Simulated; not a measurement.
Neutral radium, configuration [Hg] 6p(up 3, down 3) 7s2. All-electron calculation, scalar-relativistic Kohn-Sham, PBE, spin-polarised, spherical densities, finite nucleus; Fermi nuclear charge, rms radius 5.7211 fm. Program: a radial shooting solver on a logarithmic mesh with Libxc functionals.

Normalised radial functions P(r) = r R(r), r in bohr:

r              6p       7s
0.001497   0.0031   0.0217
0.002078   0.0052   0.0262
0.002862   0.0086   0.0305
0.003973   0.0144   0.0343
0.005471   0.0235   0.0360
0.007595   0.0379   0.0340
0.01046    0.0584   0.0259
0.01452    0.0863   0.0094
0.02       0.1165  -0.0144
0.02776    0.1386  -0.0408
0.03823    0.1295  -0.0546
0.05307    0.0621  -0.0376
0.07308   -0.0617   0.0145
0.1014    -0.1799   0.0700
0.1397    -0.1579   0.0598
0.1939     0.0614  -0.0376
0.2671     0.2671  -0.1077
0.3708     0.1420  -0.0188
0.5106    -0.2520   0.1355
0.7031    -0.4080   0.1113
0.9761    -0.0041  -0.1198
1.344      0.5778  -0.2500
1.866      0.8122  -0.0703
2.57       0.6030   0.2731
3.567      0.2688   0.5042
4.912      0.0746   0.4882
6.819      0.0105   0.2900
9.391      0.0007   0.1069
13.04      0.0000   0.0206

6p: eigenvalue -16.590 eV, 4 radial nodes at r = 0.0631, 0.180, 0.419, 0.978 bohr, <r> = 2.10 bohr, 90 % of the charge inside 3.05 bohr. 7s: eigenvalue -3.280 eV, 6 radial nodes at r = 0.0166, 0.0678, 0.174, 0.385, 0.836, 2.00 bohr, <r> = 4.74 bohr, 90 % of the charge inside 6.94 bohr.

Cost: the calculation behind this needed 0.35 s of wall time on one thread (processor not recorded).
